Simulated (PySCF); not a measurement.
Ranking problems on computed properties.

Species are written as SMILES; each is one conformer at its optimised geometry, gas phase, non-relativistic unless stated. Electronic properties by PySCF.

The conformers computed, where there is a choice (atom-mapped SMILES and torsion angles):
- `[O:1]=[CH:2][SiH:3]1[SiH2:4][SiH2:5][SiH2:6]1`: O1–C2–Si3–Si4 44°
- `[O:1]=[CH:2][O:3][C:4]1=[CH:5][CH2:6]1`: O1–C2–O3–C4 0°, C2–O3–C4–C5 0°
- `[CH3:1][CH:2]([CH3:3])[CH2:4][CH:5]([CH3:6])[CH3:7]`: C1–C2–C4–C5 -59°, C2–C4–C5–C6 179°
- `[N:1]#[C:2][CH2:3]/[CH:4]=[CH:5]/[CH:6]=[O:7]`: C2–C3–C4–C5 -122°, C4–C5–C6–O7 178°

Question: Rank by electronic spatial extent ⟨r²⟩ about the centre of nuclear charge, highest first (wB97X-D/def2-SVPD at GFN2-xTB geometries).
A. `O=COC1=CC1`
B. `C[C@@H]1[C@H](C)P1C`
C. `O=C[SiH]1[SiH2][SiH2][SiH2]1`
D. `ClC1=CC=C[NH+]=C1`

Answer: C (1324 bohr²), D (863 bohr²), B (811 bohr²), A (554 bohr²).

Give the two extremes of that set in Å².

`O=COC1=CC1`: 155 Å²; `O=C[SiH]1[SiH2][SiH2][SiH2]1`: 371 Å².

Question: Rank by static isotropic polarisability, lowest first (wB97X-D/def2-SVPD at GFN2-xTB geometries).
A. `O=C[SiH]1[SiH2][SiH2][SiH2]1`
B. `O=COC1=CC1`
C. `Clc1ccc[nH+]c1`
D. `C[C@@H]1[C@H](C)P1C`

Answer: B (52.1 au), C (71.1 au), D (85.2 au), A (130.6 au).

Give the two extremes of that set as polarisability volumes in Å³.

`O=COC1=CC1`: 7.73 Å³; `O=C[SiH]1[SiH2][SiH2][SiH2]1`: 19.35 Å³.

Question: Rank by lowest singlet excitation, highest first (TDDFT wB97X-D/def2-SVPD at GFN2-xTB geometries).
A. `c1c(c[nH+]cc1)Cl`
B. `C[C@@H]1[C@H](C)P1C`
C. `O=COC1=CC1`
D. `O=C[SiH]1[SiH2][SiH2][SiH2]1`

Answer: B (6.54 eV), C (5.66 eV), A (4.91 eV), D (3.15 eV).

Give the two extremes of that set as wavelengths.

`O=C[SiH]1[SiH2][SiH2][SiH2]1`: 394 nm; `C[C@@H]1[C@H](C)P1C`: 189 nm.

Question: Rank by smallest rotational constant, highest first (GFN2-xTB).
A. `C[C@@H]1[C@H](C)P1C`
B. `O=COC1=CC1`
C. `C(/C=C/CC#N)=O`
D. `O=C[SiH]1[SiH2][SiH2][SiH2]1`
E. `ClC1=CC=C[NH+]=C1`
F. `CC(C)CC(C)C`
G. `C#C[C@@H](F)C#CC#N`

Answer: B (2.135 GHz), A (1.748 GHz), F (1.302 GHz), E (1.238 GHz), D (1.043 GHz), C (0.947 GHz), G (0.812 GHz).

Give the two extremes of that set in cm⁻¹.

`C#C[C@@H](F)C#CC#N`: 0.0271 cm⁻¹; `O=COC1=CC1`: 0.0712 cm⁻¹.

Question: Rank by HOMO energy, highest first (wB97X-D/def2-SVPD at GFN2-xTB geometries).
A. `O=C[SiH]1[SiH2][SiH2][SiH2]1`
B. `C[C@@H]1[C@H](C)P1C`
C. `O=COC1=CC1`
D. `ClC1=CC=C[NH+]=C1`

Answer: B (-8.71 eV), A (-8.83 eV), C (-9.03 eV), D (-14.40 eV).

Question: Rank by HOMO–LUMO gap, highest first (wB97X-D/def2-SVPD at GFN2-xTB geometries).
A. `ClC1=CC=C[NH+]=C1`
B. `O=COC1=CC1`
C. `O=C[SiH]1[SiH2][SiH2][SiH2]1`
D. `C[C@@H]1[C@H](C)P1C`

Answer: D (11.07 eV), B (9.98 eV), A (8.98 eV), C (8.70 eV).

Cost: 7 timed runs behind this (inputs of 10 to 23 atoms) needed 20 to 58 s of wall time each (median 40 s), on one thread of various Arm Neoverse and Intel Xeon processors (where recorded). Some hosts were shared with other jobs.
